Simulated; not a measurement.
Results of a calculation; reference values are marked as such.
Ti XX, 3 electrons, occupied as [He] 2s1 (the NIST ground configuration).

Code: a radial shooting solver on a logarithmic mesh with Libxc functionals. Model: non-relativistic Kohn-Sham, r2SCAN, spin-polarised, spherical densities, point nucleus; open shells are filled with parallel spins first; meta-GGA in the generalised Kohn-Sham scheme.

Energy parts (hartree):
| part | energy |
|---|---|
| total | -522.37062 |
| kinetic | 522.31090 |
| electron-nucleus | -1066.44553 |
| Hartree | 37.28568 |
| exchange-correlation | -15.52167 |

Orbitals (lengths in bohr, moments of r in powers of bohr; r(max) is where P^2 peaks):
1s up: occ. 1; eigenvalue (hartree) -219.8200; <r^2> 0.006461; <1/r> 21.67; r(max) 0.04598
1s down: occ. 1; eigenvalue (hartree) -219.6330; <r^2> 0.006460; <1/r> 21.66; r(max) 0.04601
2s up: occ. 1; eigenvalue (hartree) -50.93595; <r^2> 0.09752; <1/r> 5.141; r(max) 0.2507

The highest occupied level is 2s up at -1386.0 eV. The electron density at the nucleus is 6938 e/bohr^3. Virial ratio -V/T = 2.00011. Spin moment in Bohr magnetons: 1. Summed over all electrons, <r^2> = 0.1104 bohr^2, which gives a Langevin (diamagnetic) susceptibility term of -0.0875 x 10^-6 cm^3/mol.

Cost: the calculation behind this took 0.04 s on one thread (processor not recorded).
